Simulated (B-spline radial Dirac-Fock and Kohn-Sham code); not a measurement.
**Rn²⁺: M5-N67N67 lines in intermediate coupling**

System: the Rn²⁺ ion in the configuration [Xe] 4f14 5d10 6s2 6p4, inside a Watson sphere of charge -2 and radius 2.4 Å (a model of the Madelung potential; inside it an electron's potential energy is raised by 12.0 eV).

Calculated with a radial finite-basis atomic code, using Dirac-Fock energy differences between relaxed states, corrected for Breit and QED terms. The two-hole levels come from diagonalising the Coulomb interaction among the jj configurations; intensities are independent-particle Coulomb rates. Kinetic energies are from the vacuum level. The model has no electron correlation. Open outer shells are spectators and are not coupled to the holes.

```
kinetic energy (eV)  J  leading jj holes (weight)  leading LS term (weight)  intensity (%)
             2362.3  0                N6N6 (0.87)                ¹S0 (0.78)            0.3
             2373.0  2                N6N6 (0.85)                ¹D2 (0.49)            1.1
             2376.4  1                N6N7 (1.00)                ³P1 (1.00)            0.3
             2377.7  6                N6N7 (0.96)                ¹I6 (0.97)           44.2
             2377.7  4                N6N6 (0.98)                ³H4 (0.61)            0.6
             2379.1  0                N7N7 (0.87)                ³P0 (0.78)            0.4
             2379.3  2                N6N7 (0.76)                ³P2 (0.55)            1.1
             2383.5  3                N6N7 (1.00)                ³F3 (1.00)            2.7
             2383.9  4                N6N7 (0.98)                ³F4 (0.35)            6.6
             2385.4  5                N6N7 (1.00)                ³H5 (1.00)            9.2
             2386.1  2                N7N7 (0.89)                ¹D2 (0.49)            3.7
             2390.4  4                N7N7 (1.00)                ³F4 (0.60)            9.2
             2391.8  6                N7N7 (0.96)                ³H6 (0.97)           20.5
```

The strongest line, by its leading LS label ¹I6, lies at 2377.7 eV. The mean weight of the leading component is 0.93 in jj and 0.74 in LS coupling, so jj labels describe these levels better.
